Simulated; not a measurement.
Reactions of `CS[S][GeH3]`.

Computed with an electronic-structure code on PBE0-D4/def2-TZVP structures; ΔE is electronic, products minus reactants. CCSD(T)/CBS adds triple-zeta CCSD(T) − MP2 to the extrapolated MP2 energy (def2 sets, frozen cores). This one scheme is used for every species. Functionals use def2-TZVPP. No spin–orbit coupling; open shells (•) take unrestricted orbitals. def2 core potentials past Kr. For Ge, Sn, Te outer-core shells are correlated without core-valence functions, which leaves a few kJ/mol of doubt a bond. Scalar relativity is left out up to krypton. One conformer a species, not always the lowest.

```json
{"reaction": "`CS[S][GeH3]` + `C#[C][SnH3]` → `C#[C][GeH3]` + `CS[S][SnH3]`", "PBE0-D4 (kJ/mol)": "-15", "PBE-D4 (kJ/mol)": "-16"}
{"reaction": "`CS[S][GeH3]` → `[GeH3]`• + `CS[S]`•", "PBE0-D4 (kJ/mol)": "252", "PBE-D4 (kJ/mol)": "247"}
{"reaction": "`CS[S][GeH3]` → `S[CH](S)[GeH3]`", "PBE0-D4 (kJ/mol)": "101", "PBE-D4 (kJ/mol)": "102"}
{"reaction": "`CS[S][GeH3]` → `SC[S][GeH3]`", "PBE0-D4 (kJ/mol)": "36", "PBE-D4 (kJ/mol)": "39"}
{"reaction": "`CS[S][GeH3]` + `NCS` → `SC[NH][GeH3]` + `CSS`", "PBE0-D4 (kJ/mol)": "41", "PBE-D4 (kJ/mol)": "40"}
{"reaction": "`CS[S][GeH3]` + `[NH2][GeH3]` → `[GeH3][NH][GeH3]` + `CSS`", "PBE0-D4 (kJ/mol)": "47", "PBE-D4 (kJ/mol)": "50"}
{"reaction": "`CS[S][GeH3]` → `[CH2]` (triplet) + `S[S][GeH3]`", "PBE0-D4 (kJ/mol)": "439", "PBE-D4 (kJ/mol)": "450"}
{"reaction": "`CS[S][GeH3]` + `BCC=N` → `B[CH]([GeH3])C=N` + `CSS`", "PBE0-D4 (kJ/mol)": "36", "PBE-D4 (kJ/mol)": "33"}
{"reaction": "`CS[S][GeH3]` + `C=C[Si](N)(O)Cl` → `C=C[Si](N)(Cl)OC` + `S[S][GeH3]`", "PBE0-D4 (kJ/mol)": "58", "PBE-D4 (kJ/mol)": "59"}
{"reaction": "`CS[S][GeH3]` + `OC[TeH]` → `OC[Te][GeH3]` + `CSS`", "PBE0-D4 (kJ/mol)": "-18", "PBE-D4 (kJ/mol)": "-16"}
```

(1) Give the CCSD(T)/CBS values in the same order. (Estimate.)

Largest T1 diagnostic: 0.022, for `CS[S]`•.

Answers

(1) Computed: -17, 269, 88, 30, 36, 40, 441, 33, 59, -17 kJ/mol.

Wall times of runs on species here (3 to 15 atoms): PBE-D4/def2-TZVPP single point (21 runs), 0.5 to 10 s each on 2 to 4 threads, plus one NVIDIA H100 GPU for 3 of the runs; PBE0-D4/def2-TZVP vibrational analysis (15 runs), 1.9 s to 3.4 min each on 2 to 4 threads. They ran on various AMD EPYC, Arm Neoverse and Intel Xeon processors (where recorded). Some hosts and some GPUs were shared, and the program was a development build.
